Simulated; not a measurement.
Computed with an electronic-structure code on PBE0-D4/def2-TZVP structures; ΔE is electronic, products minus reactants. CCSD(T)/CBS adds triple-zeta CCSD(T) − MP2 to the extrapolated MP2 energy (def2 sets, frozen cores). Functionals use def2-TZVPP. One conformer a species, not always the lowest. Close contacts that the SMILES don't draw, and that count in the energies: H···Al 2.01 Å in `[AlH2][S][AlH][SiH3]`.

`N[CH]([AlH2])[SiH3]` + `[SiH3][AlH][SH]` → `[AlH2][S][AlH][SiH3]` + `NC[SiH3]`  (ligand exchange at the Al–C bond)

CCSD(T)/CBS gives -32.1 kcal/mol.

**Question.** Another level gave -30.6 kcal/mol. Which?
A. PBE-D4/def2-TZVPP
B. CCSD/def2-TZVPP
C. r2SCAN/def2-TZVPP
D. HF/def2-TZVPP

**Answer.** B. CCSD/def2-TZVPP -30.6, PBE-D4 -32.1, HF/def2-TZVPP -29.0, r2SCAN -33.1 kcal/mol.

Largest T1 diagnostic among the species: 0.013.

From PBE to PBE0 (25 % exact exchange), in def2-TZVPP and without D4, ΔE moves by −1.1 kcal/mol. In def2-TZVPP, CCSD(T) changes the Hartree–Fock value by −2.3 kcal/mol (the triples alone add −0.7 kcal/mol) and MP2 changes it by −3.3 kcal/mol. The D4 term adds −1.2 kcal/mol with B3LYP and −0.6 kcal/mol with PBE0; it sums over pairs of atoms, weighted by their polarisabilities, and B3LYP, whose exchange is more repulsive, gets the larger term.

B3LYP here is the variant with VWN-RPA as its local correlation; programs differ in this.

CCSD(T)/CBS has its own doubt, a few kJ/mol and more with outer-core shells, so smaller differences from it don't rank the levels.

Wall-clock times of runs on species here (8 to 12 atoms): PBE-D4/def2-TZVPP single point (4 runs), 2 to 6 s each on 2 to 4 threads; PBE0-D4/def2-TZVPP single point (4 runs), 1.9 to 8.5 s each on 2 to 4 threads; CCSD(T)/def2-TZVPP single point (4 runs), 26 s to 10 min each on 2 to 4 threads; PBE0-D4/def2-TZVP vibrational analysis (3 runs), 68 s to 4.4 min each on 2 threads. They ran on Arm Neoverse V1 or Arm Neoverse V2. The hosts were shared with other jobs. The program was a development build.
